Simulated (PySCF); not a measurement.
Compound: C4H9NO2.
Structure used (PBE0-D3(BJ)/def2-SVP), in Å, numbered top down from 1:
```xyz
16
C4H9NO2 angstrom
C      2.1036    0.7512    0.2088
N      0.7212    0.4061    0.0328
C      0.0651   -0.4333    0.8680
O      0.5546   -0.9712    1.8415
C     -1.3802   -0.6987    0.4538
O     -1.9020    0.2399   -0.4421
C     -2.3745    1.4038    0.1790
H      2.4437    0.2794    1.1405
H      2.2436    1.8411    0.2891
H      2.7284    0.3791   -0.6200
H      0.1932    0.7504   -0.7608
H     -1.9792   -0.7827    1.3784
H     -1.4048   -1.6824   -0.0426
H     -1.5801    1.9276    0.7438
H     -3.2043    1.1818    0.8756
H     -2.7474    2.0744   -0.6074
```

Linear response at PBE0/def2-SVPD (PySCF, frozen core in the response, non-relativistic).

Static isotropic polarisability: 66.57 au (9.87 Å³), principal values 54.8, 69.7, 75.3 au.

Task: What is the polarisability at 1064 nm and at the sodium D line?

Result: 67.05 au at 1064 nm (+0.7 %), 68.18 au at 589.3 nm (+2.4 %). The rise at 589.3 nm is 3.35 times that at 1064 nm; a pure ω² law gives 3.26. The lowest singlet lies at 218 nm, shorter than both wavelengths.

Task: What is the isotropic C6 coefficient between two such molecules, C6 = (3/π)∫α(iω)² dω?

Result: 2020 au (Eh·bohr⁶) by a ten-point quadrature over imaginary frequencies, which is 1210 eV·Å⁶ or 116 J·nm⁶/mol.

Task: Which effective excitation energy ω̄ makes London's formula C6 = (3/4)α²ω̄ exact here?

Result: ω̄ = 4·C6/(3α²) = 0.608 Eh = 16.5 eV. A one-pole form α(ω) = α/(1 − ω²/ω̄²) fitted to the 1064 nm value gives 13.8 eV.

Task: The lowest 6 singlets have (eV, f): 5.69, 0.001; 6.58, 0.006; 6.73, 0.005; 7.18, 0.158; 7.30, 0.019; 7.55, 0.002. What share of the static polarisability do they carry in the sum over states α = Σ f/ω²?

Result: 2.77 au, 4.2 % of α; the largest term, 2.27 au, is that of the state at 7.18 eV. Their oscillator strengths add up to 0.19. Higher states carry the rest.

Task: What molar refraction at the D line follows from R = (4π/3)·N_A·α′, with α′ the polarisability volume?

Result: α′ = 10.10 Å³ gives R = 25.49 cm³/mol, for isolated, non-vibrating species.

Task: What does −C6/R⁶ come to at R = 10 Å between centres?

Result: -120 J/mol. This is the leading, orientation-averaged term; C8 and higher terms are left out.

Task: How many electrons N does the Slater–Kirkwood formula C6 = (3/4)·√N·α^(3/2) need to give this C6?

Result: N = (4·C6/3)²/α³ = 24.6; the species has 56 electrons in all.

Task: How anisotropic is the static polarisability, by Δα² = ½[(α1 − α2)² + (α2 − α3)² + (α3 − α1)²]?

Result: Δα = 18.3 au, or 0.28 of the isotropic value.

Task: What n − 1 at the D line would an ideal gas of it have at 273.15 K and 1 atm (2.6868 × 10¹⁹ cm⁻³), by n − 1 = 2π·N·α′?

Result: 17.06 × 10⁻⁴, a formal value whether or not that pressure can be reached.

Time: 53 s of wall time. Hardware: an x86-64 server with one thread (shared host). This is the whole response run at PBE0/def2-SVPD, SCF included.

One conformer stands for the species.
